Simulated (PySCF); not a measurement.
This PySCF input asks for the NMR shieldings of SMILES N#C[C@]1(C(F)F)CO[SiH2]C1, C$_{5}$H$_{7}$F$_{2}$NOSi; the geometry comes from GFN2-xTB.

```python
import basis_set_exchange as bse
import numpy as np
from pyscf import gto, dft
from pyscf.prop import nmr

atoms = """
N     0.111811    2.824585   -0.513492
C    -0.125509    1.729281   -0.293585
C    -0.401014    0.332392   -0.032678
C    -1.914042    0.112490   -0.137105
F    -2.575924    0.813169    0.812860
F    -2.223366   -1.188415    0.074134
C     0.113023   -0.028560    1.382579
O     1.479874   -0.305730    1.326025
Si    2.068470   -0.709527   -0.144626
C     0.383987   -0.524623   -1.036010
H    -2.321020    0.402268   -1.118447
H    -0.050264    0.794767    2.084523
H    -0.422004   -0.913391    1.745571
H     3.035642    0.295212   -0.559731
H     2.530267   -2.089542   -0.132957
H     0.418219   -0.046072   -2.012272
H    -0.115147   -1.486274   -1.155776
"""
names = dict.fromkeys(["N", "C", "F", "O", "Si", "H"], "pcSseg-1")
basis = {el: gto.basis.parse(bse.get_basis(n, elements=[el], fmt="nwchem")) for el, n in names.items()}
mol = gto.M(atom=atoms, basis=basis, charge=0, verbose=0)
mf = dft.RKS(mol, xc="PBE0")
mf.grids.level = 2
mf.grids.alignment = dft.numint.BLKSIZE   # the property module wants whole blocks of grid points
mf.conv_tol = 1e-9
mf.kernel()

calc = nmr.RKS(mf)   # GIAO
C = mf.mo_coeff
Co = C[:, mf.mo_occ > 0]
resp = mf.gen_response(singlet=True, hermi=2)
def vind(x):   # induced exchange potential for any number of trial vectors
    d = np.einsum("pi,xij,qj->xpq", C, 2 * x.reshape(-1, C.shape[1], Co.shape[1]), Co, optimize=True)
    return np.einsum("xpq,pi,qj->xij", resp(d - d.transpose(0, 2, 1)), C, Co, optimize=True).ravel()
mo1, _ = nmr.rhf.solve_mo1(calc, with_cphf=vind)
sigma = calc.kernel(mo1)
for i, s in enumerate(sigma):   # ppm
    w = np.linalg.eigvalsh((s + s.T) / 2)
    print("%2d %-2s iso %8.1f  s11 %8.1f  s22 %8.1f  s33 %8.1f" % (i, mol.atom_pure_symbol(i), w.mean(), *w))
```

Question: Give the expected output.

Answer: 
```
 0 N  iso    -39.2  s11   -224.8  s22   -177.5  s33    284.6
 1 C  iso     61.2  s11    -63.0  s22    -48.1  s33    294.8
 2 C  iso    142.5  s11    129.5  s22    141.4  s33    156.6
 3 C  iso     64.7  s11     46.7  s22     68.9  s33     78.5
 4 F  iso    310.9  s11    211.9  s22    339.3  s33    381.6
 5 F  iso    321.2  s11    224.8  s22    346.3  s33    392.6
 6 C  iso    113.1  s11     74.0  s22    110.0  s33    155.1
 7 O  iso    314.9  s11    265.3  s22    288.6  s33    390.8
 8 Si iso    347.7  s11    289.5  s22    331.7  s33    421.8
 9 C  iso    167.7  s11    147.4  s22    159.6  s33    196.2
10 H  iso     25.3  s11     23.3  s22     24.1  s33     28.4
11 H  iso     26.9  s11     22.0  s22     27.4  s33     31.3
12 H  iso     27.3  s11     21.6  s22     28.1  s33     32.2
13 H  iso     26.4  s11     23.3  s22     23.5  s33     32.5
14 H  iso     26.5  s11     23.2  s22     23.8  s33     32.7
15 H  iso     30.5  s11     26.1  s22     28.3  s33     37.0
16 H  iso     30.2  s11     24.9  s22     29.0  s33     36.6
```

These numbers come from an equivalent density-fitted implementation of the same equations, which agrees with the script to about 0.01 ppm for H and up to a few tenths of a ppm for heavy atoms, so last digits may differ.

Question: Turn these shieldings into chemical shifts. δ = σ(ref) − σ, references computed at the same level: 15N (267.73 ppm) against NH3; TMS for 13C (186.93 ppm) and 29Si (349.16 ppm) and 1H (31.72 ppm); 19F (170.95 ppm) against CFCl3; 17O (336.08 ppm) against H2O.

Answer: Averaging equivalent atoms: N 0: 307.0; C 1: 125.7; C 3: 122.2; C 6: 73.9; C 2: 44.4; C 9: 19.2; F 4: -140.0; F 5: -150.3; O 7: 21.2; Si 8: 1.5; H 10: 6.45; H 13: 5.29; H 14: 5.17; H 11: 4.80; H 12: 4.40; H 16: 1.54; H 15: 1.26 ppm. Unscaled 19F shifts against computed CFCl3 carry errors that often reach 10 to 50 ppm. Experimental scales use liquid or dissolved standards, which lie at an offset from isolated NH3 (liquid NH3: subtract about 20 ppm) and H2O (liquid H2O: subtract about 36 ppm). Unscaled 15N shifts of sp2 nitrogen come out 20 to 40 ppm too high even then.

Size and cost of the density-fitted run: 212 basis functions, 40 s wall time on 1 thread of an Arm Neoverse V1, shared host.
